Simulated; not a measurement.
Program: an electronic-structure code.

Input file:

```yaml
crystal:
  periodic: [false, false, false]
  atoms:
    - { symbol: Ti, position_ang: [-0.064768, -0.019948, 0.038746] }
    - { symbol: Cl, position_ang: [0.2408, -0.0916, 2.324324] }
    - { symbol: F, position_ang: [1.54896, -0.167417, -0.591023] }
    - { symbol: F, position_ang: [-0.706887, 1.483052, -0.59655] }
    - { symbol: "N", position_ang: [-0.84278, -1.539445, -0.681408] }
    - { symbol: H, position_ang: [-1.852411, -1.709522, -0.618953] }
    - { symbol: H, position_ang: [-0.358862, -2.251853, -1.238016] }
    - { symbol: F, position_ang: [-2.273595, -0.030973, 1.079602] }
    - { symbol: H, position_ang: [-1.750655, -0.087495, 1.889378] }
basis:
  gaussian: { orbitals: def2-SVP }
hamiltonian:
  xc: pbe
  dispersion: d4
neb:
  order_check: false
  images: 7
  f_tol: 0.5
  max_iterations: 8
  final_atoms:
    - { symbol: Ti, position_ang: [-0.5197696, 0.35084566, -0.42936512] }
    - { symbol: Cl, position_ang: [-0.36563049, -1.56115547, 2.70043094] }
    - { symbol: F, position_ang: [1.21193769, 0.54052758, -0.21173643] }
    - { symbol: F, position_ang: [-1.1102257, 1.22482773, -1.82161067] }
    - { symbol: "N", position_ang: [-0.92731864, -1.43664404, -0.67311184] }
    - { symbol: H, position_ang: [-1.44273009, -1.87161662, -1.44580216] }
    - { symbol: H, position_ang: [-0.68150354, -2.11804059, 0.05906819] }
    - { symbol: F, position_ang: [-1.29064781, 0.89401615, 1.09854588] }
    - { symbol: H, position_ang: [-0.93430983, -0.43796141, 2.32968122] }
  initial_path:
    images:
      - { positions_ang: [[-0.064768, -0.019948, 0.038746], [0.2408, -0.0916, 2.324324], [1.54896, -0.167417, -0.591023], [-0.706887, 1.483052, -0.59655], [-0.84278, -1.539445, -0.681408], [-1.852411, -1.709522, -0.618953], [-0.358862, -2.251853, -1.238016], [-2.273595, -0.030973, 1.079602], [-1.750655, -0.087495, 1.889378]] }
      - { positions_ang: [[-0.0433635, -0.01990276, 0.03630967], [0.1638862, -0.08333203, 2.43007049], [1.60282183, -0.14242797, -0.57456805], [-0.72327165, 1.48964557, -0.59355448], [-0.87719625, -1.56913971, -0.68932989], [-1.77841966, -1.84871591, -0.48007223], [-0.49912304, -2.1623272, -1.36469727], [-2.21019773, -0.01405536, 0.96869553], [-1.6953342, -0.06494564, 1.87324623]] }
      - { positions_ang: [[-0.021959, -0.01985753, 0.03387334], [0.08697239, -0.07506405, 2.53581699], [1.65668367, -0.11743894, -0.55811311], [-0.7396563, 1.49623914, -0.59055896], [-0.91161249, -1.59883441, -0.69725178], [-1.70442832, -1.98790981, -0.34119145], [-0.63938409, -2.0728014, -1.49137855], [-2.14680045, 0.00286228, 0.85778905], [-1.6400134, -0.04239627, 1.85711447]] }
      - { positions_ang: [[-0.0005545, -0.01981229, 0.03143701], [0.01005859, -0.06679608, 2.64156348], [1.7105455, -0.09244991, -0.54165816], [-0.75604095, 1.50283271, -0.58756345], [-0.94602874, -1.62852912, -0.70517367], [-1.63043698, -2.12710372, -0.20231068], [-0.77964513, -1.9832756, -1.61805982], [-2.08340318, 0.01977992, 0.74688258], [-1.58469261, -0.01984691, 1.8409827]] }
      - { positions_ang: [[0.02085, -0.01976705, 0.02900068], [-0.06685521, -0.0585281, 2.74730997], [1.76440733, -0.06746088, -0.52520321], [-0.7724256, 1.50942628, -0.58456793], [-0.98044499, -1.65822383, -0.71309555], [-1.55644564, -2.26629763, -0.06342991], [-0.91990617, -1.8937498, -1.7447411], [-2.02000591, 0.03669756, 0.63597611], [-1.52937181, 0.00270246, 1.82485094]] }
      - { positions_ang: [[-0.1143049, 0.07288613, -0.08559077], [-0.14154903, -0.43418495, 2.73559021], [1.62628992, 0.08453623, -0.44683652], [-0.85687563, 1.43827664, -0.89382861], [-0.9671634, -1.60282888, -0.70309963], [-1.52801675, -2.16762737, -0.40902297], [-0.86030551, -1.9498225, -1.29378878], [-1.83766638, 0.25102721, 0.75161855], [-1.38060631, -0.10746351, 1.95105851]] }
      - { positions_ang: [[-0.2494598, 0.16553931, -0.20018222], [-0.21624285, -0.80984179, 2.72387046], [1.48817251, 0.23653335, -0.36846982], [-0.94132565, 1.367127, -1.2030893], [-0.95388181, -1.54743393, -0.6931037], [-1.49958787, -2.06895712, -0.75461604], [-0.80070485, -2.0058952, -0.84283646], [-1.65532686, 0.46535685, 0.86726099], [-1.23184082, -0.21762947, 2.07726608]] }
      - { positions_ang: [[-0.3846147, 0.25819249, -0.31477367], [-0.29093667, -1.18549863, 2.7121507], [1.3500551, 0.38853047, -0.29010313], [-1.02577568, 1.29597736, -1.51234998], [-0.94060023, -1.49203899, -0.68310777], [-1.47115898, -1.97028687, -1.1002091], [-0.7411042, -2.06196789, -0.39188414], [-1.47298733, 0.6796865, 0.98290344], [-1.08307532, -0.32779544, 2.20347365]] }
      - { positions_ang: [[-0.5197696, 0.35084566, -0.42936512], [-0.36563049, -1.56115547, 2.70043094], [1.21193769, 0.54052758, -0.21173643], [-1.1102257, 1.22482773, -1.82161067], [-0.92731864, -1.43664404, -0.67311184], [-1.44273009, -1.87161662, -1.44580216], [-0.68150354, -2.11804059, 0.05906819], [-1.29064781, 0.89401615, 1.09854588], [-0.93430983, -0.43796141, 2.32968122]] }
  n_images: 5
```

Run as:

```bash
$ dft run input.yaml --threads 4 --pin off --max-ram 5120MiB --backend cpu --events-out ev --progress --plain --runs-dir out
```

Problem. What does the program answer?

Solution. The input was rejected before any iteration.

```
Error: YAML parse error: error: line 44 column 3: unknown field `n_images`, expected one of images, spring, climbing, order_check, relax_end_points, f_tol, exx_force_gate, max_iterations, max_displacement, density_extrapolation, optimiser, initial_path, freeze_fraction, magnetization_jump, magnetization_bend, levels_near_fermi, parallel_images, constraints, final_atoms
  --> <input>:44:3
   |
42 |       - { positions_ang: [[-0.3846147, 0.25819249, -0.31477367], [-…
43 |       - { positions_ang: [[-0.5197696, 0.35084566, -0.42936512], [-…
44 |   n_images: 5
   |   ^ unknown field `n_images`, expected one of images, spring, climbing, order_check, relax_end_points, f_tol, exx_force_gate, max_iterations, max_displacement, density_extrapolation, optimiser, initial_path, freeze_fraction, magnetization_jump, magnetization_bend, levels_near_fermi, parallel_images, constraints, final_atoms
```

Time and hardware: the PBE-D4/def2-SVP path search behind this (9 atoms in its input) lasted 0.02 s of wall time on 4 threads of Arm Neoverse V1. The host was shared, and the program was a development build.
